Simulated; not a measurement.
Consider the ligand exchange at the Si–Cl bond: dichlorosilane + `CN[SiH2]F` → `CN([SiH2]F)[SiH2]Cl` + HCl.

Isolated molecules relaxed with PBE0-D4/def2-TZVP; ΔE leaves out vibrations. CCSD(T)/CBS adds triple-zeta CCSD(T) − MP2 to the extrapolated MP2 energy (def2 sets, frozen cores). This one scheme is used for every species. Functionals use def2-TZVPP. One conformer a species, not always the lowest.

```csv
level,ΔE (kJ/mol)
ωB97M-V,32.2
CCSD/CBS(def2),31.1
```

Question: What does CCSD(T)/CBS give? (Best estimate.)

Answer: Computed: +28.9 kJ/mol. The listed levels differ from it by 3.3, 2.2 kJ/mol.

Largest T1 diagnostic among the species: 0.011.

The D4 term adds −12.3 kJ/mol with B3LYP and −7.2 kJ/mol with PBE0; it sums over pairs of atoms, weighted by their polarisabilities, and B3LYP, whose exchange is more repulsive, gets the larger term. In def2-TZVPP, CCSD(T) changes the Hartree–Fock value by −18.4 kJ/mol (the triples alone add −2.3 kJ/mol) and MP2 changes it by −16.8 kJ/mol.

B3LYP here is the variant with VWN-RPA as its local correlation; programs differ in this.

CCSD(T)/CBS has its own doubt, a few kJ/mol and more with outer-core shells, so smaller differences from it don't rank the levels.

Wall times of runs on species here: PBE0-D4/def2-TZVP relaxation (4 runs), 0.65 s to 2.9 min each. They ran on 2 threads of AMD EPYC 7R13 (where recorded), plus one NVIDIA H100 GPU for one of the runs. Some shared hosts and GPUs; development build.
